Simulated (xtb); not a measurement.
H₃Al, charge -1, doublet, at a GFN2-xTB geometry of the parent state (such geometries of metal compounds can be far from the true shape) (a state made from the parent by changing its charge; the spin is typed, not shown lowest).

Input for xtb:
```
$ xtb mol.xyz --gfn 2 --chrg -1 --uhf 1 --json

# file mol.xyz
4

Al    -0.00000000    -0.00000000    -0.00000000
H      0.64279377    -0.45514932     1.33855567
H     -0.27575805     1.50677855    -0.25622634
H     -0.36703572    -1.05162922    -1.08232933
```

Task: What partial charges in atom order does GFN2-xTB (xtb 6.7.1) give?

Result: Al1 -0.27, H2 -0.24, H3 -0.24, H4 -0.24

Task: What is the computed total energy (GFN2-xTB)?

Result: -2.682622 Ha
